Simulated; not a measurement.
Values are calculated unless marked as measured or tabulated.
The hafnium ion Hf+, 71 electrons, occupied as [Xe] 4f14 5d0.75 6s2 5f0.25 (fractional occupations, a model configuration).

Code: a radial shooting solver on a logarithmic mesh with Libxc functionals. Model: scalar-relativistic Kohn-Sham, RPBE, spin-polarised, spherical densities, point nucleus; open shells are filled with parallel spins first (spin-orbit coupling, left out, can overturn this in heavy ions).

Energy parts (eV):
part                       energy
total                  -410303.28
kinetic                 449638.42
electron-nucleus      -1011487.92
Hartree                 159919.55
exchange-correlation     -8373.32

Orbitals (lengths in bohr, moments of r in powers of bohr):
| orbital | occ. | eigenvalue (eV) | <1/r> |
|---|---|---|---|
| 1s down | 1 | -65302.02 | 83.85 |
| 1s up | 1 | -65302.02 | 83.85 |
| 2s up | 1 | -11177.28 | 19.57 |
| 2s down | 1 | -11177.25 | 19.57 |
| 2p up | 3 | -9814.098 | 17.85 |
| 2p down | 3 | -9814.078 | 17.85 |
| 3s up | 1 | -2555.501 | 7.241 |
| 3s down | 1 | -2555.499 | 7.241 |
| 3p up | 3 | -2148.349 | 6.712 |
| 3p down | 3 | -2148.347 | 6.712 |
| 3d up | 5 | -1667.072 | 6.350 |
| 3d down | 5 | -1667.058 | 6.350 |
| 4s up | 1 | -523.9022 | 3.067 |
| 4s down | 1 | -523.8880 | 3.067 |
| 4p up | 3 | -390.3811 | 2.792 |
| 4p down | 3 | -390.3690 | 2.792 |
| 4d up | 5 | -217.9596 | 2.475 |
| 4d down | 5 | -217.9438 | 2.475 |
| 5s up | 1 | -78.4010 | 1.174 |
| 5s down | 1 | -78.1083 | 1.176 |
| 5p up | 3 | -46.7906 | 0.9814 |
| 5p down | 3 | -46.3678 | 0.9845 |
| 4f up | 7 | -28.1063 | 1.918 |
| 4f down | 7 | -28.0366 | 1.921 |
| 6s up | 1 | -13.1225 | 0.4141 |
| 6s down | 1 | -12.7003 | 0.4093 |
| 5d up | 0.75 | -12.4265 | 0.6153 |
| 5f up | 0.25 | -1.8549 | 0.1117 |

The highest occupied level is 5f up at -1.855 eV. Summed over all electrons, <r^2> = 85.19 bohr^2, which gives a Langevin (diamagnetic) susceptibility term of -67.5 x 10^-6 cm^3/mol. Spin moment in Bohr magnetons: 1.

Empty levels of this run are not shown, since the potential may be unsettled where no density lies.

The calculation behind this took 0.68 s (wall time) on one thread (processor not recorded).
